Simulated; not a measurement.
Two members of one family (SiC nanocrystals, H-capped), computed with an electronic-structure code in the gas phase. A negative affinity means that the extra electron isn't bound at that geometry and level; within about 0.2 eV of zero the sign isn't settled. Binding counts from free atoms in the multiplicity of their measured ground term, without zero-point energy. Sets without diffuse functions give affinities that are too small. A dash marks a value that wasn't run or was left out as unsound. The structures are stationary points that may keep the symmetry of their start. Remarks come from the PBE and PBE0 runs and from stability tests at other levels; not every state was tested. A HOMO above zero means that the electron is unbound at that level and held by the basis, or that self-interaction error raises the level; the energy of removing that electron tells which. HOMO above LUMO (over both spins in singlets and doublets, within one spin in higher multiplets; at PBE or PBE0), or a gap under 0.15 eV within one spin, warns that the state may not be the lowest or that an electron is smeared out.

First: C13H30Si13, cut from zinc blende (singlet, charge 0, PBE-D4/def2-SVP geometry).

Cartesian coordinates in Å:
```
Si 2.318 -0.441 -0.305
Si 1.217 -2.452 1.805
Si 2.827 0.068 2.732
Si 0.853 1.898 1.153
Si -0.253 -0.106 3.267
Si 0.722 -2.949 -1.239
Si 1.838 -0.924 -3.351
Si 0.359 1.403 -1.889
Si -1.243 -1.101 -2.827
Si -0.740 -0.600 0.218
Si -2.214 1.738 1.683
Si -2.710 1.240 -1.368
Si -1.091 3.752 -0.434
C 2.635 -1.255 1.385
C 2.138 -1.753 -1.670
C 1.059 -3.758 0.441
C 0.709 0.574 -0.209
C -0.375 -1.419 1.899
C 1.198 1.038 2.815
C -0.770 2.888 1.224
C -1.858 0.898 3.344
C -0.871 -1.917 -1.152
C 0.217 0.052 -3.223
C -1.255 2.402 -1.758
C -2.841 -0.089 -2.712
C -2.341 0.429 0.311
H 3.471 0.477 -0.642
H 1.482 -3.114 3.138
H 3.975 0.991 2.403
H 3.125 -0.577 4.064
H 1.995 2.833 0.827
H 0.015 -0.771 4.598
H 0.595 -4.003 -2.315
H 2.983 -0.003 -3.695
H 1.743 -1.964 -4.441
H 1.497 2.333 -2.238
H -1.366 -2.158 -3.900
H -3.498 2.531 1.759
H -3.994 2.034 -1.286
H 0.046 4.685 -0.772
H -2.354 4.576 -0.364
H 3.585 -1.834 1.317
H 3.090 -2.329 -1.723
H 1.994 -4.359 0.386
H 0.234 -4.460 0.690
H -1.224 -2.100 2.139
H 1.292 1.824 3.598
H -0.666 3.666 2.015
H -1.781 1.667 4.144
H -2.704 0.229 3.613
H -1.717 -2.595 -0.895
H 0.025 0.552 -4.200
H -1.440 2.890 -2.742
H -3.055 0.389 -3.692
H -3.696 -0.765 -2.486
H -3.178 -0.264 0.559
```

```json
{"level": "PBE-D4/def2-SVP", "HOMO (eV)": "-6.14", "LUMO (eV)": "-1.07", "gap (eV)": "5.07", "vertical EA (eV)": "-0.33", "binding per atom (eV)": "4.31"}
{"level": "r2SCAN-D4/def2-SVP", "HOMO (eV)": "-6.42", "LUMO (eV)": "-0.87", "gap (eV)": "5.56", "vertical EA (eV)": "–", "binding per atom (eV)": "4.27"}
{"level": "B3LYP-D4/6-31G", "HOMO (eV)": "-6.88", "LUMO (eV)": "0.09", "gap (eV)": "6.97", "vertical EA (eV)": "–", "binding per atom (eV)": "3.95"}
{"level": "PBE0-D4/def2-SVP", "HOMO (eV)": "-7.29", "LUMO (eV)": "-0.31", "gap (eV)": "6.98", "vertical EA (eV)": "-0.62", "binding per atom (eV)": "4.29"}
```

Remarks: HOMO above zero (-1 doublet), gap within one spin near zero at PBE or PBE0 (-1 doublet).

Second: C16H36Si16, cut from zinc blende (singlet, charge 0, PBE-D4/def2-SVP geometry).

Cartesian coordinates in Å:
```
Si -2.527 -2.089 -0.285
Si -2.949 1.011 -0.247
Si -1.032 -1.921 2.466
Si -1.452 1.180 2.505
Si -1.986 2.782 -2.651
Si -1.568 -0.327 -2.686
Si -0.082 -0.186 0.056
Si 1.325 -1.511 -2.398
Si 0.871 1.560 -2.340
Si 0.364 -3.271 0.004
Si 2.807 -1.342 0.327
Si -0.510 2.898 0.098
Si 0.993 3.118 2.826
Si 2.352 1.728 0.384
Si 1.411 0.011 2.791
Si 3.769 0.428 -2.076
C -2.406 -1.952 -2.176
C -2.693 1.105 -2.131
C -3.722 -0.677 0.148
C -2.117 -0.495 3.100
C -0.822 -1.873 0.562
C -1.258 1.217 0.609
C 0.610 -1.610 3.372
C 0.259 1.439 3.298
C 0.696 -3.221 -1.866
C -0.308 2.943 -1.789
C 0.132 -0.129 -1.845
C 1.622 0.040 0.897
C 3.011 -1.228 -1.562
C 2.563 1.770 -1.503
C 2.107 -3.059 0.730
C 1.178 3.112 0.942
H -3.099 -3.427 0.125
H -3.864 2.126 0.205
H -1.617 -3.258 2.851
H -2.387 2.293 2.921
H -2.907 3.902 -2.235
H -1.823 2.851 -4.149
H -1.378 -0.283 -4.185
H 1.476 -1.450 -3.900
H 1.039 1.603 -3.841
H -0.235 -4.597 0.411
H 4.143 -1.148 1.005
H -1.441 4.005 0.536
H 0.086 4.241 3.268
H 2.333 3.322 3.491
H 3.697 1.905 1.049
H 2.765 0.186 3.435
H 3.959 0.488 -3.572
H 5.122 0.620 -1.433
H -3.448 -1.929 -2.567
H -1.913 -2.825 -2.645
H -3.686 0.967 -2.618
H -4.616 -0.797 -0.504
H -4.087 -0.720 1.192
H -3.188 -0.619 2.847
H -2.051 -0.507 4.211
H 0.368 -1.496 4.452
H 1.316 -2.459 3.296
H 0.133 1.400 4.405
H -0.176 -3.537 -2.471
H 1.507 -3.954 -2.071
H 0.153 3.921 -2.065
H 3.693 -2.049 -1.882
H 2.967 2.770 -1.785
H 2.155 -3.271 1.815
H 2.759 -3.812 0.232
H 1.609 4.087 0.613
```

Question: Estimate the same table for the second.

Answer: 
```tsv
level	HOMO (eV)	LUMO (eV)	gap (eV)	vertical EA (eV)	binding per atom (eV)
PBE-D4/def2-SVP	-6.18	-1.37	4.81	0.04	4.34
r2SCAN-D4/def2-SVP	-6.47	-1.20	5.27	–	4.30
B3LYP-D4/6-31G	-6.90	-0.22	6.68	–	3.97
PBE0-D4/def2-SVP	-7.32	-0.63	6.70	-0.25	4.32
```

Remarks: HOMO above zero (-1 doublet), gap within one spin near zero at PBE or PBE0 (-1 doublet).

Wall times with 56 to 68 atoms in the input: r2SCAN-D4/def2-SVP single point (2 runs), 5 to 8.5 s each; B3LYP-D4/6-31G single point (2 runs), 4.3 to 11 s each; PBE-D4/def2-SVP single point (6 runs), 5.5 to 27 s each; PBE-D4/def2-SVP relaxation (2 runs), 21 to 29 s each; PBE0-D4/def2-SVP single point (8 runs), 10 to 43 s each. They ran on one NVIDIA H100 GPU, with 2 to 4 threads of AMD EPYC 7R13. Launch command of the longest: `dft run in.yaml --threads 4 --pin off --events-out ev --progress --plain --max-ram 46080MiB --backend cuda --devices 0, --max-vram 37GiB`. The times give a sense of scale, and aren't a controlled comparison. The hosts and some GPUs were shared, and the program was a development build.
